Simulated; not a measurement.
`BC(C)C=O` at its PBE0-D4/def2-TZVP geometry, where that method's forces vanish. Charge 0, multiplicity 1.

```
atom   x (Å)   y (Å)   z (Å)
  B1   1.139   0.530   0.283
  C2  -0.415   0.428   0.230
  C3  -0.006  -0.164  -1.127
  C4  -1.057  -0.540   1.146
  O5  -1.045  -1.736   1.011
  H6   1.666   1.533  -0.093
  H7   1.764  -0.369   0.758
  H8  -0.950   1.372   0.164
  H9  -0.348   0.441  -1.962
 H10   1.118  -0.207  -1.250
 H11  -0.310  -1.208  -1.181
 H12  -1.556  -0.078   2.023
```

(1) For each bond, give half the difference of the two atoms' forces along it (eV/Å; positive pushes the atoms apart) under PBE-D4, r2SCAN-D4, B3LYP-D4, ωB97M-V in def2-TZVPP. (An estimate is asked.)

Answers

(1) Computed: 
```json
{"bond": "B1–C2", "length (Å)": "1.559", "PBE-D4": "0.10", "r2SCAN-D4": "0.12", "B3LYP-D4": "0.11", "ωB97M-V": "0.05"}
{"bond": "B1–H6", "length (Å)": "1.194", "PBE-D4": "0.03", "r2SCAN-D4": "-0.06", "B3LYP-D4": "-0.15", "ωB97M-V": "-0.13"}
{"bond": "B1–H7", "length (Å)": "1.193", "PBE-D4": "0.05", "r2SCAN-D4": "-0.06", "B3LYP-D4": "-0.14", "ωB97M-V": "-0.12"}
{"bond": "C2–C3", "length (Å)": "1.536", "PBE-D4": "0.05", "r2SCAN-D4": "0.16", "B3LYP-D4": "0.26", "ωB97M-V": "0.19"}
{"bond": "C2–C4", "length (Å)": "1.478", "PBE-D4": "-0.25", "r2SCAN-D4": "-0.09", "B3LYP-D4": "0.05", "ωB97M-V": "0.15"}
{"bond": "C2–H8", "length (Å)": "1.087", "PBE-D4": "0.06", "r2SCAN-D4": "-0.07", "B3LYP-D4": "-0.09", "ωB97M-V": "-0.13"}
{"bond": "C3–H9", "length (Å)": "1.086", "PBE-D4": "0.10", "r2SCAN-D4": "-0.05", "B3LYP-D4": "-0.13", "ωB97M-V": "-0.11"}
{"bond": "C3–H10", "length (Å)": "1.132", "PBE-D4": "0.10", "r2SCAN-D4": "-0.04", "B3LYP-D4": "-0.10", "ωB97M-V": "-0.08"}
{"bond": "C3–H11", "length (Å)": "1.089", "PBE-D4": "0.15", "r2SCAN-D4": "-0.04", "B3LYP-D4": "-0.13", "ωB97M-V": "-0.13"}
{"bond": "C4–O5", "length (Å)": "1.204", "PBE-D4": "1.00", "r2SCAN-D4": "0.39", "B3LYP-D4": "0.28", "ωB97M-V": "0.12"}
{"bond": "C4–H12", "length (Å)": "1.110", "PBE-D4": "-0.05", "r2SCAN-D4": "-0.07", "B3LYP-D4": "-0.17", "ωB97M-V": "-0.18"}
```

B3LYP here is the variant with VWN-RPA as its local correlation; programs differ in this.

Wall times of runs on this molecule (12 atoms): PBE-D4/def2-TZVPP single point, 2.5 s; PBE0-D4/def2-TZVPP single point, 2.6 s; r2SCAN-D4/def2-TZVPP single point, 4.9 s; B97M-V/def2-TZVPP single point, 9 s; PBE0-D4/def2-TZVP relaxation, 34 s; PBE0-D4/def2-TZVP vibrational analysis, 2.3 min. They ran on 4 threads of Arm Neoverse V1. The hosts were shared with other jobs. The program was a development build.
